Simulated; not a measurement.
Reactions of CH8FNSi2, SMILES `C[SiH2]N[SiH2]F`.

Computed with an electronic-structure code on PBE0-D4/def2-TZVP structures; ΔE is electronic, products minus reactants. CCSD(T)/CBS adds triple-zeta CCSD(T) − MP2 to the extrapolated MP2 energy (def2 sets, frozen cores). This one scheme is used for every species, atoms too. For atomizations the MP2-based limit and the directly extrapolated one differ by several kJ/mol either way, and by 10 to 25 for some Ge, Se and Sn compounds, so smaller differences from it don't rank the levels. Functionals use def2-TZVPP. B3LYP here is the variant with VWN-RPA as its local correlation; programs differ in this. Open shells (•) are unrestricted, without spin–orbit coupling. Spin–orbit coupling would lower the free atoms: a little for C, F, Si. For Ge outer-core shells are correlated without core-valence functions, so the limit isn't a true one: a few kJ/mol of doubt a bond, and 10 to 20 or more in all where bonds break to atoms. Scalar relativity is left out up to krypton. One conformer a species, not always the lowest.

```json
{"reaction": "`C[SiH2]N[SiH2]F` + `O[Si](O)(O)O` → `O[Si](O)(O)O[SiH2]F` + `C[SiH2]N`", "B3LYP-D4 (eV)": "-0.48", "r2SCAN-D4 (eV)": "-0.45", "CCSD(T)/CBS(def2) (eV)": "-0.45"}
{"reaction": "`C[SiH2]N[SiH2]F` → C• + F• + 8 H• + N• + 2 Si•", "B3LYP-D4 (eV)": "48.16", "r2SCAN-D4 (eV)": "48.03", "CCSD(T)/CBS(def2) (eV)": "48.29"}
{"reaction": "`C[SiH2]N[SiH2]F` + H₂O → `C[SiH2]N[SiH2]O` + H–F", "B3LYP-D4 (eV)": "0.51", "r2SCAN-D4 (eV)": "0.51", "CCSD(T)/CBS(def2) (eV)": "0.50"}
{"reaction": "`C[SiH2]N[SiH2]F` + `[CH3][AlH][SH]` → `C[SiH2][CH2][AlH][SH]` + `N[SiH2]F`", "B3LYP-D4 (eV)": "0.50", "r2SCAN-D4 (eV)": "0.47", "CCSD(T)/CBS(def2) (eV)": "0.48"}
{"reaction": "`C[SiH2]N[SiH2]F` → `[CH3]`• + `F[SiH2]N[SiH2]`•", "B3LYP-D4 (eV)": "3.90", "r2SCAN-D4 (eV)": "3.80", "CCSD(T)/CBS(def2) (eV)": "4.14"}
{"reaction": "`C[SiH2]N[SiH2]F` + `[F][GeH]([Cl])[GeH3]` → `F[SiH2][GeH]([F])[Cl]` + `C[SiH2][NH][GeH3]`", "B3LYP-D4 (eV)": "1.10", "r2SCAN-D4 (eV)": "1.12", "CCSD(T)/CBS(def2) (eV)": "1.10"}
{"reaction": "`C[SiH2]N[SiH2]F` + HCl → `C[SiH2]N[SiH2]Cl` + H–F", "B3LYP-D4 (eV)": "0.46", "r2SCAN-D4 (eV)": "0.45", "CCSD(T)/CBS(def2) (eV)": "0.43"}
{"reaction": "`C[SiH2]N[SiH2]F` → `N[SiH2]C(F)[SiH3]`", "B3LYP-D4 (eV)": "3.39", "r2SCAN-D4 (eV)": "3.43", "CCSD(T)/CBS(def2) (eV)": "3.53"}
{"reaction": "`C[SiH2]N[SiH2]F` + `B[SiH2]O` → `B[SiH2]O[SiH2]F` + `C[SiH2]N`", "B3LYP-D4 (eV)": "-0.52", "r2SCAN-D4 (eV)": "-0.49", "CCSD(T)/CBS(def2) (eV)": "-0.50"}
{"reaction": "`C[SiH2]N[SiH2]F` + BH₃ → `B[SiH2]N[SiH2]F` + CH₄", "B3LYP-D4 (eV)": "0.22", "r2SCAN-D4 (eV)": "0.14", "CCSD(T)/CBS(def2) (eV)": "0.25"}
```

Largest T1 diagnostic: 0.014, for `F[SiH2]N[SiH2]`•.

Wall-clock times of runs on species here (2 to 14 atoms): PBE0-D4/def2-TZVPP single point (23 runs), 0.15 to 20 s each on 2 to 4 threads, plus one NVIDIA H100 GPU for 2 of the runs; B3LYP-D4/def2-TZVPP single point (23 runs), 0.25 to 14 s each on 2 to 4 threads, plus one NVIDIA H100 GPU for 2 of the runs; PBE0-D4/def2-TZVP relaxation (23 runs), 0.65 s to 3.6 min each on 2 to 4 threads, plus one NVIDIA H100 GPU for 2 of the runs; PBE0-D4/def2-TZVP vibrational analysis (17 runs), 0.8 s to 4.1 min each on 2 to 4 threads. They ran on various AMD EPYC, Arm Neoverse and Intel Xeon processors (where recorded). Some hosts and some GPUs were shared with other jobs. The program was a development build.
